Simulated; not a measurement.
`[Cl][SnH3]` + `O=C[SiH](O)CF` → `O=C[SiH](O)[SnH3]` + `FCCl`  (formal exchange of groups at the Sn–Cl bond)

Program: an electronic-structure code. Geometries: PBE0-D4/def2-TZVP. ΔE: electronic, gas phase. CCSD(T)/CBS is the MP2 limit (def2-TZVPP, def2-QZVPP) plus CCSD(T) − MP2 in def2-TZVPP, frozen cores. This one scheme is used for every species. DFT in def2-TZVPP. Elements past krypton have def2 core potentials. For Sn outer-core shells are correlated without core-valence functions, which leaves a few kJ/mol of doubt a bond. Each species was taken in one conformer, which may not be the lowest.

`[Cl][SnH3]`:

Z-matrix (Å, degrees):
```
Sn
Cl 1 2.334
H 1 1.700 2 106.1
H 1 1.700 2 106.1 3 -120.0
H 1 1.700 2 106.1 3 120.0
```

`O=C[SiH](O)CF`:

```xyz
11

O     2.051   -1.243   -0.728
C     1.624   -0.468    0.100
Si    0.044    0.523   -0.368
O    -0.303    0.021   -1.887
C    -1.360    0.088    0.820
F    -0.995    0.509    2.098
H     2.148   -0.373    1.077
H     0.308    1.982   -0.298
H     0.328   -0.633   -2.211
H    -2.297    0.583    0.546
H    -1.547   -0.990    0.851
```

`O=C[SiH](O)[SnH3]`:

```xyz
11

O     2.182    0.140   -1.907
C     1.273   -0.531   -1.494
Si   -0.345    0.183   -0.758
O    -0.378    1.789   -1.098
Sn   -0.381   -0.340    1.768
H     1.357   -1.648   -1.507
H    -1.463   -0.563   -1.408
H    -1.030    2.342   -0.668
H     1.046    0.190    2.536
H    -0.555   -2.017    2.037
H    -1.706    0.455    2.500
```

`FCCl`:

```xyz
5

F    -1.225   -0.107    0.577
C    -0.033   -0.112   -0.068
Cl    0.954    1.260    0.446
H    -0.204   -0.017   -1.139
H     0.508   -1.024    0.185
```

```
            species  r2SCAN-D4 energy (Eh)
       `[Cl][SnH3]`             -676.38550
    `O=C[SiH](O)CF`             -618.98807
`O=C[SiH](O)[SnH3]`             -696.00900
             `FCCl`             -599.32112
```

**Question.** Work out ΔE.

**Answer.** ΔE = (-696.00900) + (-599.32112) − (-676.38550) − (-618.98807) = 0.04345 Eh = +114.1 kJ/mol. CCSD(T)/CBS gives +121.2 kJ/mol.

Largest T1 diagnostic among the species: 0.015.

From PBE to PBE0 (25 % exact exchange), in def2-TZVPP and without D4, ΔE moves by +9.7 kJ/mol. In def2-TZVPP, CCSD(T) changes the Hartree–Fock value by −24.9 kJ/mol (the triples alone add −3.8 kJ/mol) and MP2 changes it by −23.3 kJ/mol.

Wall-clock times of runs on species here (5 to 11 atoms): PBE0-D4/def2-TZVPP single point (4 runs), 0.6 to 4 s each; r2SCAN-D4/def2-TZVPP single point (4 runs), 1.4 to 6 s each; PBE0-D4/def2-TZVP vibrational analysis (2 runs), 9.5 to 15 s each; MP2/def2-QZVPP single point (3 runs), 4.4 to 31 s each; PBE0-D4/def2-TZVP relaxation (3 runs), 5.5 s to 1.8 min each; CCSD(T)/def2-TZVPP single point (4 runs), 2.4 s to 6.2 min each. They ran on 2 to 4 threads of Arm Neoverse V1 or Arm Neoverse V2 (where recorded). Some hosts were shared, so the times are rough. The program was a development build.
